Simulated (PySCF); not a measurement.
PySCF input file for Zn(Me)2 cation (C₂H₆Zn), SMILES [Zn]([CH3])[CH3] (connectivity only; charge and spin as stated), charge +1, multiplicity 2, PBE/def2-TZVPD. Coordinates come from a PBE0-D3(BJ)/def2-SVP optimisation. The multiplicity is an assumed one; other spin states were not compared. The isomer is the one that the SMILES or the coordinates give; other isomers of the formula were not compared.

```python
import numpy as np
from pyscf import gto, scf, dft, lo
from pyscf.data import radii
from pyscf.prop.polarizability import uks as pol

mol = gto.M(
    atom='''
    Zn   -0.00000000   -0.00000000    0.00000000
    C     0.00000000    0.00000000   -2.04553656
    H     0.92810492    0.53584162   -2.28701036
    H    -0.92810492    0.53584162   -2.28701036
    H    -0.00000001   -1.07168325   -2.28701035
    C    -0.00000000   -0.00000000    2.04553656
    H     0.92810492   -0.53584162    2.28701036
    H    -0.92810492   -0.53584162    2.28701036
    H     0.00000001    1.07168325    2.28701035
    ''',
    basis='def2-TZVPD',
    charge=1,
    spin=1,
    max_memory=1600,
    verbose=4,
)
mf = dft.UKS(mol, xc='pbe').density_fit(auxbasis='def2-universal-jkfit')
mf.grids.level = 3
mf.conv_tol = 1e-10
mf.max_cycle = 100
mf.kernel()
fine, coarse = mf.grids, dft.Grids(mol).set(level=1).build(with_non0tab=True)
for _ in range(3):  # follow internal instabilities
    mf.grids = coarse
    mo, _, stable, _ = mf.stability(return_status=True, nroots=4)
    mf.grids = fine
    if stable:
        break
    mf.kernel(mf.make_rdm1(mo, mf.mo_occ))
mf.analyze()

# [left out here: the lines that compute and print the populations, bond orders and multipoles]
```

Log of the run:

```
[...]
spin_pop of  5 C 4dz^2     0.00012
spin_pop of  5 C 4dxz     -0.00002
spin_pop of  5 C 4dx2-y2   -0.00001
spin_pop of  5 C 5dxy      0.00001
spin_pop of  5 C 5dyz     -0.00002
spin_pop of  5 C 5dz^2     0.00079
spin_pop of  5 C 5dxz     -0.00002
spin_pop of  5 C 5dx2-y2    0.00001
spin_pop of  5 C 4f-3      0.00007
spin_pop of  5 C 4f-2      0.00000
spin_pop of  5 C 4f-1     -0.00005
spin_pop of  5 C 4f+0      0.00007
spin_pop of  5 C 4f+1     -0.00005
spin_pop of  5 C 4f+2      0.00000
spin_pop of  5 C 4f+3      0.00000
spin_pop of  6 H 1s       -0.00656
spin_pop of  6 H 2s        0.00061
spin_pop of  6 H 3s        0.00006
spin_pop of  6 H 2px       0.00001
spin_pop of  6 H 2py       0.00001
spin_pop of  6 H 2pz       0.00015
spin_pop of  6 H 3px       0.00011
spin_pop of  6 H 3py       0.00004
spin_pop of  6 H 3pz       0.00027
spin_pop of  7 H 1s       -0.00656
spin_pop of  7 H 2s        0.00061
spin_pop of  7 H 3s        0.00006
spin_pop of  7 H 2px       0.00001
spin_pop of  7 H 2py       0.00001
spin_pop of  7 H 2pz       0.00015
spin_pop of  7 H 3px       0.00011
spin_pop of  7 H 3py       0.00004
spin_pop of  7 H 3pz       0.00027
spin_pop of  8 H 1s       -0.00656
spin_pop of  8 H 2s        0.00061
spin_pop of  8 H 3s        0.00006
spin_pop of  8 H 2px       0.00001
spin_pop of  8 H 2py       0.00001
spin_pop of  8 H 2pz       0.00015
spin_pop of  8 H 3px       0.00001
spin_pop of  8 H 3py       0.00014
spin_pop of  8 H 3pz       0.00027
 ** Mulliken Spin Density (per atom)  **
spin density of  0 Zn =     -0.05861
spin density of  1 C =      0.54519
spin density of  2 H =     -0.00530
spin density of  3 H =     -0.00530
spin density of  4 H =     -0.00530
spin density of  5 C =      0.54519
spin density of  6 H =     -0.00530
spin density of  7 H =     -0.00530
spin density of  8 H =     -0.00530
 ** Mulliken pop alpha/beta on meta-lowdin orthogonal AOs **
 ** Mulliken pop       alpha | beta **
pop of  0 Zn 1s        0.99999 | 0.99999
pop of  0 Zn 2s        0.99985 | 0.99985
pop of  0 Zn 3s        0.99962 | 0.99963
pop of  0 Zn 4s        0.46512 | 0.54144
pop of  0 Zn 5s        0.00532 | 0.00531
pop of  0 Zn 6s        0.00041 | 0.00040
pop of  0 Zn 2px       0.99998 | 0.99998
pop of  0 Zn 2py       0.99998 | 0.99998
pop of  0 Zn 2pz       0.99998 | 0.99998
pop of  0 Zn 3px       0.99998 | 0.99998
pop of  0 Zn 3py       0.99998 | 0.99998
pop of  0 Zn 3pz       0.99997 | 0.99996
pop of  0 Zn 4px       0.00059 | 0.00055
pop of  0 Zn 4py       0.00059 | 0.00055
pop of  0 Zn 4pz       0.00910 | 0.00001
pop of  0 Zn 5px       0.00124 | 0.00115
pop of  0 Zn 5py       0.00124 | 0.00115
pop of  0 Zn 5pz       0.01118 | 0.00155
pop of  0 Zn 6px       0.00015 | 0.00013
pop of  0 Zn 6py       0.00015 | 0.00013
pop of  0 Zn 6pz       0.00010 | 0.00010
pop of  0 Zn 7px       0.00000 | 0.00000
pop of  0 Zn 7py       0.00000 | 0.00000
pop of  0 Zn 7pz       0.00012 | 0.00014
pop of  0 Zn 3dxy      0.99898 | 0.99896
pop of  0 Zn 3dyz      0.99765 | 0.99795
pop of  0 Zn 3dz^2     0.97293 | 0.97416
pop of  0 Zn 3dxz      0.99765 | 0.99795
pop of  0 Zn 3dx2-y2    0.99898 | 0.99896
pop of  0 Zn 4dxy      0.00015 | 0.00017
pop of  0 Zn 4dyz      0.00027 | 0.00020
pop of  0 Zn 4dz^2     0.00063 | 0.00038
pop of  0 Zn 4dxz      0.00027 | 0.00020
pop of  0 Zn 4dx2-y2    0.00015 | 0.00017
pop of  0 Zn 5dxy      0.00066 | 0.00067
pop of  0 Zn 5dyz      0.00058 | 0.00053
pop of  0 Zn 5dz^2     0.00072 | 0.00063
pop of  0 Zn 5dxz      0.00058 | 0.00053
pop of  0 Zn 5dx2-y2    0.00066 | 0.00067
pop of  0 Zn 6dxy      0.00001 | 0.00001
pop of  0 Zn 6dyz      0.00022 | 0.00019
pop of  0 Zn 6dz^2     0.00067 | 0.00077
pop of  0 Zn 6dxz      0.00022 | 0.00019
pop of  0 Zn 6dx2-y2    0.00001 | 0.00001
pop of  0 Zn 4f-3      0.00000 | 0.00000
pop of  0 Zn 4f-2      0.00000 | 0.00000
pop of  0 Zn 4f-1      0.00000 | 0.00000
pop of  0 Zn 4f+0      0.00000 | 0.00000
pop of  0 Zn 4f+1      0.00000 | 0.00000
pop of  0 Zn 4f+2      0.00000 | 0.00000
pop of  0 Zn 4f+3      0.00000 | 0.00000
pop of  1 C 1s        0.99992 | 0.99993
pop of  1 C 2s        0.59430 | 0.56782
pop of  1 C 3s        0.00250 | 0.00087
pop of  1 C 4s        0.00084 | 0.00067
pop of  1 C 5s        0.00036 | 0.00022
pop of  1 C 6s        0.00021 | 0.00016
pop of  1 C 2px       0.59614 | 0.58775
pop of  1 C 2py       0.59614 | 0.58775
pop of  1 C 2pz       0.73443 | 0.24071
pop of  1 C 3px       0.00075 | 0.00075
pop of  1 C 3py       0.00075 | 0.00075
pop of  1 C 3pz       0.00286 | 0.00066
pop of  1 C 4px       0.00004 | 0.00002
pop of  1 C 4py       0.00004 | 0.00002
pop of  1 C 4pz       0.00068 | 0.00005
pop of  1 C 3dxy      0.00076 | 0.00073
pop of  1 C 3dyz      0.00025 | 0.00019
pop of  1 C 3dz^2     0.00290 | 0.00057
pop of  1 C 3dxz      0.00025 | 0.00019
pop of  1 C 3dx2-y2    0.00076 | 0.00073
pop of  1 C 4dxy      0.00011 | 0.00011
pop of  1 C 4dyz      0.00038 | 0.00041
pop of  1 C 4dz^2     0.00035 | 0.00024
pop of  1 C 4dxz      0.00038 | 0.00041
pop of  1 C 4dx2-y2    0.00011 | 0.00011
pop of  1 C 5dxy      0.00012 | 0.00011
pop of  1 C 5dyz      0.00015 | 0.00017
pop of  1 C 5dz^2     0.00088 | 0.00009
pop of  1 C 5dxz      0.00015 | 0.00017
pop of  1 C 5dx2-y2    0.00012 | 0.00011
pop of  1 C 4f-3      0.00064 | 0.00057
pop of  1 C 4f-2      0.00001 | 0.00001
pop of  1 C 4f-1      0.00002 | 0.00007
pop of  1 C 4f+0      0.00030 | 0.00023
pop of  1 C 4f+1      0.00002 | 0.00007
pop of  1 C 4f+2      0.00001 | 0.00001
pop of  1 C 4f+3      0.00000 | 0.00000
pop of  2 H 1s        0.40336 | 0.40992
pop of  2 H 2s        0.00245 | 0.00184
pop of  2 H 3s        0.00161 | 0.00155
pop of  2 H 2px       0.00037 | 0.00036
pop of  2 H 2py       0.00017 | 0.00016
pop of  2 H 2pz       0.00042 | 0.00027
pop of  2 H 3px       0.00025 | 0.00014
pop of  2 H 3py       0.00027 | 0.00023
pop of  2 H 3pz       0.00045 | 0.00018
pop of  3 H 1s        0.40336 | 0.40992
pop of  3 H 2s        0.00245 | 0.00184
pop of  3 H 3s        0.00161 | 0.00155
pop of  3 H 2px       0.00037 | 0.00036
pop of  3 H 2py       0.00017 | 0.00016
pop of  3 H 2pz       0.00042 | 0.00027
pop of  3 H 3px       0.00025 | 0.00014
pop of  3 H 3py       0.00027 | 0.00023
pop of  3 H 3pz       0.00045 | 0.00018
pop of  4 H 1s        0.40336 | 0.40992
pop of  4 H 2s        0.00245 | 0.00184
pop of  4 H 3s        0.00161 | 0.00155
pop of  4 H 2px       0.00008 | 0.00007
pop of  4 H 2py       0.00046 | 0.00045
pop of  4 H 2pz       0.00042 | 0.00027
pop of  4 H 3px       0.00028 | 0.00027
pop of  4 H 3py       0.00024 | 0.00010
pop of  4 H 3pz       0.00045 | 0.00018
pop of  5 C 1s        0.99992 | 0.99993
pop of  5 C 2s        0.59430 | 0.56782
pop of  5 C 3s        0.00250 | 0.00087
pop of  5 C 4s        0.00084 | 0.00067
pop of  5 C 5s        0.00036 | 0.00022
pop of  5 C 6s        0.00021 | 0.00016
pop of  5 C 2px       0.59614 | 0.58775
pop of  5 C 2py       0.59614 | 0.58775
pop of  5 C 2pz       0.73443 | 0.24071
pop of  5 C 3px       0.00075 | 0.00075
pop of  5 C 3py       0.00075 | 0.00075
pop of  5 C 3pz       0.00286 | 0.00066
pop of  5 C 4px       0.00004 | 0.00002
pop of  5 C 4py       0.00004 | 0.00002
pop of  5 C 4pz       0.00068 | 0.00005
pop of  5 C 3dxy      0.00076 | 0.00073
pop of  5 C 3dyz      0.00025 | 0.00019
pop of  5 C 3dz^2     0.00290 | 0.00057
pop of  5 C 3dxz      0.00025 | 0.00019
pop of  5 C 3dx2-y2    0.00076 | 0.00073
pop of  5 C 4dxy      0.00011 | 0.00011
pop of  5 C 4dyz      0.00038 | 0.00041
pop of  5 C 4dz^2     0.00035 | 0.00024
pop of  5 C 4dxz      0.00038 | 0.00041
pop of  5 C 4dx2-y2    0.00011 | 0.00011
pop of  5 C 5dxy      0.00012 | 0.00011
pop of  5 C 5dyz      0.00015 | 0.00017
pop of  5 C 5dz^2     0.00088 | 0.00009
pop of  5 C 5dxz      0.00015 | 0.00017
pop of  5 C 5dx2-y2    0.00012 | 0.00011
pop of  5 C 4f-3      0.00064 | 0.00057
pop of  5 C 4f-2      0.00001 | 0.00001
pop of  5 C 4f-1      0.00002 | 0.00007
pop of  5 C 4f+0      0.00030 | 0.00023
pop of  5 C 4f+1      0.00002 | 0.00007
pop of  5 C 4f+2      0.00001 | 0.00001
pop of  5 C 4f+3      0.00000 | 0.00000
pop of  6 H 1s        0.40336 | 0.40992
pop of  6 H 2s        0.00245 | 0.00184
pop of  6 H 3s        0.00161 | 0.00155
pop of  6 H 2px       0.00037 | 0.00036
pop of  6 H 2py       0.00017 | 0.00016
pop of  6 H 2pz       0.00042 | 0.00027
pop of  6 H 3px       0.00025 | 0.00014
pop of  6 H 3py       0.00027 | 0.00023
pop of  6 H 3pz       0.00045 | 0.00018
pop of  7 H 1s        0.40336 | 0.40992
pop of  7 H 2s        0.00245 | 0.00184
pop of  7 H 3s        0.00161 | 0.00155
pop of  7 H 2px       0.00037 | 0.00036
pop of  7 H 2py       0.00017 | 0.00016
pop of  7 H 2pz       0.00042 | 0.00027
pop of  7 H 3px       0.00025 | 0.00014
pop of  7 H 3py       0.00027 | 0.00023
pop of  7 H 3pz       0.00045 | 0.00018
pop of  8 H 1s        0.40336 | 0.40992
pop of  8 H 2s        0.00245 | 0.00184
pop of  8 H 3s        0.00161 | 0.00155
pop of  8 H 2px       0.00008 | 0.00007
pop of  8 H 2py       0.00046 | 0.00045
pop of  8 H 2pz       0.00042 | 0.00027
pop of  8 H 3px       0.00028 | 0.00027
pop of  8 H 3py       0.00024 | 0.00010
pop of  8 H 3pz       0.00045 | 0.00018
In total            24.00000 | 23.00000
 [note: PySCF takes these on meta-Lowdin orbitals]
 ** Mulliken atomic charges   ( Nelec_alpha | Nelec_beta ) **
charge of  0Zn =      1.00814  (    14.46663     14.52524 )
charge of  1C =     -0.53209  (     3.53864      2.99345 )
charge of  2H =      0.17601  (     0.40935      0.41464 )
charge of  3H =      0.17601  (     0.40935      0.41464 )
charge of  4H =      0.17601  (     0.40935      0.41464 )
charge of  5C =     -0.53209  (     3.53864      2.99345 )
charge of  6H =      0.17601  (     0.40935      0.41464 )
charge of  7H =      0.17601  (     0.40935      0.41464 )
charge of  8H =      0.17601  (     0.40935      0.41464 )

WARN: System has nonzero charge 1; the dipole moment is origin-dependent.
Location of origin: [0. 0. 0.]

Dipole moment(X, Y, Z, Debye): -0.00000, -0.00000, -0.00000
Mulliken charges [ 0.4202 -0.2304  0.1734  0.1734  0.1735 -0.2304  0.1734  0.1734  0.1735] spin [0.116  0.3968 0.0151 0.0151 0.0151 0.3968 0.0151 0.0151 0.0151]
lowdin charges [ 0.9933 -0.0729  0.0254  0.0254  0.0254 -0.0729  0.0254  0.0254  0.0254] spin [0.1011 0.3889 0.0202 0.0202 0.0202 0.3889 0.0202 0.0202 0.0202]
meta_lowdin charges [ 1.0081 -0.5321  0.176   0.176   0.176  -0.5321  0.176   0.176   0.176 ] spin [-0.0586  0.5452 -0.0053 -0.0053 -0.0053  0.5452 -0.0053 -0.0053 -0.0053]
bond order Zn1-C2: Mayer 0.459, Wiberg (Lowdin) 0.743
bond order Zn1-H3: Mayer 0.114, Wiberg (Lowdin) 0.118
bond order C2-H3: Mayer 0.953, Wiberg (Lowdin) 0.988
bond order Zn1-H4: Mayer 0.114, Wiberg (Lowdin) 0.118
bond order C2-H4: Mayer 0.953, Wiberg (Lowdin) 0.988
bond order H3-H4: Mayer 0.044, Wiberg (Lowdin) 0.128
bond order Zn1-H5: Mayer 0.114, Wiberg (Lowdin) 0.118
bond order C2-H5: Mayer 0.953, Wiberg (Lowdin) 0.988
bond order H3-H5: Mayer 0.044, Wiberg (Lowdin) 0.128
bond order H4-H5: Mayer 0.044, Wiberg (Lowdin) 0.128
bond order Zn1-C6: Mayer 0.459, Wiberg (Lowdin) 0.743
bond order C2-C6: Mayer 0.065, Wiberg (Lowdin) 0.237
bond order Zn1-H7: Mayer 0.114, Wiberg (Lowdin) 0.118
bond order C6-H7: Mayer 0.953, Wiberg (Lowdin) 0.988
bond order Zn1-H8: Mayer 0.114, Wiberg (Lowdin) 0.118
bond order C6-H8: Mayer 0.953, Wiberg (Lowdin) 0.988
bond order H7-H8: Mayer 0.044, Wiberg (Lowdin) 0.128
bond order Zn1-H9: Mayer 0.114, Wiberg (Lowdin) 0.118
bond order C6-H9: Mayer 0.953, Wiberg (Lowdin) 0.988
bond order H7-H9: Mayer 0.044, Wiberg (Lowdin) 0.128
bond order H8-H9: Mayer 0.044, Wiberg (Lowdin) 0.128
dipole / D [-0. -0. -0.] traceless quadrupole (Buckingham) / D A [[-6.01370e+00  0.00000e+00  0.00000e+00]
 [ 0.00000e+00 -6.01370e+00 -1.00000e-04]
 [ 0.00000e+00 -1.00000e-04  1.20274e+01]]
ESP charges [ 0.6163 -0.4395  0.2101  0.2101  0.2112 -0.4395  0.2101  0.2101  0.2112]
Isotropic polarizability 61.5037966316
Polarizability anisotropy 71.8628003986
```

The run converged.
